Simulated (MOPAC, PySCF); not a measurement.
[Nb(=O)(OCH3)3], neutral singlet in the gas phase. 

Z-matrix (Å, degrees):
```
Nb
O 1 1.7289
O 1 1.9035 2 108.08
C 3 1.4098 1 145.75 2 1.47
H 4 1.1061 3 109.69 1 -122.17
H 4 1.1062 5 108.48 3 119.84
H 4 1.1071 5 108.87 6 118.32
O 1 1.9038 2 107.87 3 119.96
C 8 1.4102 1 145.01 2 0.20
H 9 1.1061 8 109.69 1 -121.78
H 9 1.1061 10 108.49 8 119.83
H 9 1.1071 10 108.88 11 118.34
O 1 1.9040 2 107.91 8 120.02
C 13 1.4102 1 144.96 2 1.75
H 14 1.1061 13 109.68 1 -122.88
H 14 1.1062 15 108.49 13 119.84
H 14 1.1071 15 108.88 16 118.34
```
Charge 0, spin multiplicity 1.

All levels are single points at this geometry (TPSS-D3(BJ)/def2-SVP); Pople sets use spherical d functions. Orbital energies aren't observables, and empty levels follow the basis.

PM6 in MOPAC gives gap (eV) = 11.22.

**Question.** Estimate the gap (eV) from each of these levels: B3LYP-D3(BJ)/def2-TZVP in PySCF; TPSSh-D3(BJ)/def2-TZVP in PySCF; B3LYP/LANL2DZ in PySCF; BP86/6-31G* (LANL2DZ on Nb) in PySCF; HF/6-31G* (LANL2DZ on Nb) in PySCF.

**Answer.** 
```csv
level,gap (eV)
B3LYP-D3(BJ)/def2-TZVP in PySCF,7.13
TPSSh-D3(BJ)/def2-TZVP in PySCF,6.37
B3LYP/LANL2DZ in PySCF,6.71
BP86/6-31G* (LANL2DZ on Nb) in PySCF,4.99
HF/6-31G* (LANL2DZ on Nb) in PySCF,14.09
```
